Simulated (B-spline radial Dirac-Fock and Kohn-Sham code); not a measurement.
## Form factor and incoherent scattering function of Er⁹⁺

System: Er⁹⁺, 1s2 2s2 2p6 3s2 3p6 3d10 4s2 4p6 4d10 4f10 5s2 5p1.

The run's input, task.json:

```json
{"items": [{
  "Z": 68,
  "q": 9,
  "cfg": [[1, 0, 2], [2, 0, 2], [2, 1, 6], [3, 0, 2], [3, 1, 6], [3, 2, 10], [4, 0, 2], [4, 1, 6], [4, 2, 10], [4, 3, 10], [5, 0, 2], [5, 1, 1]],
  "A": 166,
  "rrms": 5.2516,
  "do": ["scatter"],
  "s": [0.0, 0.03, 0.04, 0.05, 0.06, 0.07, 0.09, 0.11, 0.14, 0.17, 0.21, 0.26, 0.33, 0.4, 0.5, 0.62, 0.76, 0.94, 1.17, 1.44, 1.78, 2.21, 2.73],
  "pz": [0, 0.1, 0.14, 0.2, 0.29, 0.42, 0.6, 0.86, 1.2, 1.8, 2.5, 3.6, 5.1, 7.4, 11.0, 15.0, 22.0, 31.0, 44.0, 63.0, 90.0],
  "hv_scatter": [1000, 8047.8, 10000, 17479.3, 30000, 100000, 200000, 500000]
}]}
```

Run with: `python xray_run.py task.json out`

The computed values come from a radial B-spline solver: Dirac-Fock densities. f₀ is the Fourier transform of the spherical electron density, S the Waller-Hartree incoherent function, and s = sin θ/λ.

```csv
s (Å⁻¹),f₀,S
0,59.000,0.000
0.03,58.883,0.123
0.04,58.793,0.217
0.05,58.677,0.338
0.06,58.536,0.484
0.07,58.371,0.653
0.09,57.968,1.061
0.11,57.473,1.550
0.14,56.572,2.410
0.17,55.499,3.386
0.21,53.844,4.794
0.26,51.504,6.612
0.33,47.930,9.081
0.4,44.259,11.364
0.5,39.228,14.352
0.62,33.882,17.679
0.76,28.759,21.253
0.94,23.809,25.313
1.17,19.616,29.819
1.44,16.621,34.329
1.78,14.068,38.708
2.21,11.294,42.555
2.73,8.471,45.791
```

f₀ starts at the number of electrons, 59, and has fallen to half at s ≈ 0.74 Å⁻¹. The sum of ⟨r²⟩ over the electrons is 17.65 bohr².
